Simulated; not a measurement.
`[NH2][SbH][SH]` + `CC` → `C[CH2][SbH][SH]` + NH₃  (formal exchange of groups at the Sb–N bond)

Isolated molecules relaxed with PBE0-D4/def2-TZVP; ΔE leaves out vibrations. CBS: MP2 limit from def2 TZ/QZ plus the TZ coupled-cluster correction, frozen cores. This one scheme is used for every species. def2 core potentials past Kr. For Sb outer-core shells are correlated without core-valence functions, which leaves a few kJ/mol of doubt a bond. One conformer a species, not always the lowest.

```csv
species,CCSD(T)/CBS(def2) energy (Eh)
`[NH2][SbH][SH]`,-694.91734
`CC`,-79.71954
`C[CH2][SbH][SH]`,-718.12560
NH₃,-56.50880
```

Work out ΔE.

ΔE = (-718.12560) + (-56.50880) − (-694.91734) − (-79.71954) = 0.00248 Eh = +0.07 eV.

Largest T1 diagnostic among the species: 0.013.

In def2-TZVPP, CCSD(T) changes the Hartree–Fock value by −0.16 eV (the triples alone add −0.02 eV) and MP2 changes it by −0.19 eV. The D4 term adds −0.06 eV with B3LYP and −0.04 eV with PBE0; it sums over pairs of atoms, weighted by their polarisabilities, and B3LYP, whose exchange is more repulsive, gets the larger term.

B3LYP here is the variant with VWN-RPA as its local correlation; programs differ in this.

Wall times of runs on species here (4 to 11 atoms): PBE0-D4/def2-TZVPP single point (4 runs), 0.46 to 3.4 s each; CCSD(T)/def2-TZVPP single point (4 runs), 1.6 s to 3.8 min each. They ran on 2 to 4 threads of AMD EPYC 7R13 or Arm Neoverse V1 (where recorded). Some hosts were shared, so the times are rough. The program was a development build.
